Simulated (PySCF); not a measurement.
C₄H₇ClO₂S.
Atom-mapped SMILES: `[CH3:1]/[C:2]([Cl:3])=[CH:4]/[S:5]([CH3:6])(=[O:7])=[O:8]` (hydrogens: H9, H10, H11 on C1; H12 on C4; H13, H14, H15 on C6)

All values: B3LYP/def2-SVPD (PySCF, non-relativistic), on one gas-phase PBE0-D3(BJ)/def2-SVP geometry that isn't relaxed in the solvent. The solvent is an IEF-PCM continuum (van der Waals radii × 1.2), and excitations are vertical TDDFT with non-equilibrium linear response and a frozen core. Only the electrostatic response of the medium enters.

Gas-phase singlets (H = HOMO, L = LUMO):

```csv
state,E (eV),λ (nm),f,leading configurations
S1,5.459,227,0.007,"H-1→L 85%, H→L 13%"
S2,5.701,217,0.030,"H-2→L 76%, H→L 14%"
S3,6.031,206,0.178,"H→L 53%, H-2→L 19%"
S4,6.266,198,0.006,"H-4→L 67%, H-3→L 23%"
S5,6.295,197,0.088,"H-3→L 60%, H-4→L 20%"
```

Task: How does the list change in benzene (ε = 2.271)?

Result: 
| state | E (eV) | λ (nm) | f | leading configurations | change by rank (eV) |
| --- | --- | --- | --- | --- | --- |
| S1 | 5.637 | 220 | 0.016 | H-1→L 91% | +0.178 |
| S2 | 5.906 | 210 | 0.249 | H→L 54%, H-2→L 35% | +0.205 |
| S3 | 6.008 | 206 | 0.142 | H-2→L 59%, H→L 33% | -0.023 |
| S4 | 6.373 | 195 | 0.000 | H-3→L 47%, H-4→L 43% | +0.107 |
| S5 | 6.505 | 191 | 0.026 | H-4→L 52%, H-3→L 44% | +0.210 |

Task: What are the lowest 5 singlets in acetone (ε = 20.49)?

Result: 
```csv
state,E (eV),λ (nm),f,leading configurations,change by rank (eV)
S1,5.828,213,0.018,H-1→L 93%,+0.369
S2,5.977,207,0.385,H→L 90%,+0.276
S3,6.174,201,0.000,"H-2→L 87%, H-3→L 12%",+0.143
S4,6.521,190,0.002,"H-3→L 79%, H-2→L 12%",+0.255
S5,6.571,189,0.000,"H→L+1 89%, H→L+2 8%",+0.276
```

Task: The ground-state energy changes by -0.482 eV from gas to acetone. By how much does the total energy of gas-phase S1 change?

Result: E(S1) = E(S0) + excitation energy, so it changes by -0.482 + 0.369 = -0.113 eV: it is lowered less than the ground state, which is what a blue shift means. This is the vertical state, with the slow part of the continuum still set for S0.

Task: How do the frontier levels move from gas to acetone?

Result: 
```
orbital  gas (eV)  solvent (eV)  change (eV)
 LUMO+2      0.07          0.38        +0.31
 LUMO+1     -0.29         -0.05        +0.24
   LUMO     -1.74         -1.50        +0.24
   HOMO     -8.01         -7.81        +0.20
 HOMO-1     -8.29         -8.44        -0.15
 HOMO-2     -8.43         -8.73        -0.30
 HOMO-3     -8.96         -9.10        -0.14
```

The HOMO–LUMO gap goes from 6.27 to 6.31 eV. Rows go by rank; for HOMO-3 and LUMO+2 the atom shares or the degeneracy differ between the runs, so the row needn't follow one orbital.

Conformer computed: `[CH3:1]/[C:2]([Cl:3])=[CH:4]/[S:5]([CH3:6])(=[O:7])=[O:8]`: C2–C4–S5–C6 -68°.

Cost: 3 timed runs behind this (TDDFT B3LYP/def2-SVPD; inputs of 15 atoms) took 34 to 44 s of wall time each, on one thread (processor not recorded).
